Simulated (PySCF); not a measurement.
Input of a run (PBE0-D3(BJ)/def2-SVP geometry optimisation, gas phase (PySCF 2.14.0)), started from GFN2-xTB:
```
{"job": {"xc": "PBE0", "basis": "def2-SVP", "d3": "d3bj", "grid": 1, "kind": "geom"}, "charge": 0, "multiplicity": 1}
C     -0.734200    -0.186790    -0.017340
B      0.803090     0.182540    -0.011340
Cl     2.023460    -1.026560    -0.000170
Cl     1.300380     1.829670    -0.001490
H     -1.197030     0.094050     0.928400
H     -0.914480    -1.247460    -0.167260
H     -1.274540     0.364360    -0.784960
```

Output (energies in Eh, forces in Eh/bohr):
```
step   0  E = -984.54031452  max force = 0.027194
step   1  E = -984.54212532  max force = 0.005941
step   2  E = -984.54219722  max force = 0.002276
step   3  E = -984.54224849  max force = 0.000391
step   4  E = -984.54224890  max force = 0.000146
optimisation converged
```

Question: Summarise the run.

Answer: The energy falls by 0.053 eV over 5 energy and gradient evaluations, the largest force component goes from 0.0272 to 1.5e-04 Eh/bohr, and the atoms move by 0.024 Å rms after alignment. Among the bonds, B2–Cl3 and B2–Cl4 change most and about equally (+0.036 Å). Bonds longer at the end by more than 0.005 Å: 5 of 6; shorter: 1. The energy never rose by more than 1e-6 Eh on the way. The first step brought 94 % of the lowering.

Question: What are the final bond lengths?

Answer: C1–B2 1.557 Å, B2–Cl3 1.753 Å, B2–Cl4 1.757 Å, C1–H5 1.104 Å, C1–H6 1.098 Å, C1–H7 1.102 Å. Numbering counts from 1 in the input's order; the species is dichloromethylborane (`CB(Cl)Cl`).

The run used 79 basis functions and 28 SCF cycles in all. Hardware: an x86-64 server with one thread, no GPU, shared host. Cost: 6.7 s of wall time.

Stationary, but not proved a minimum.
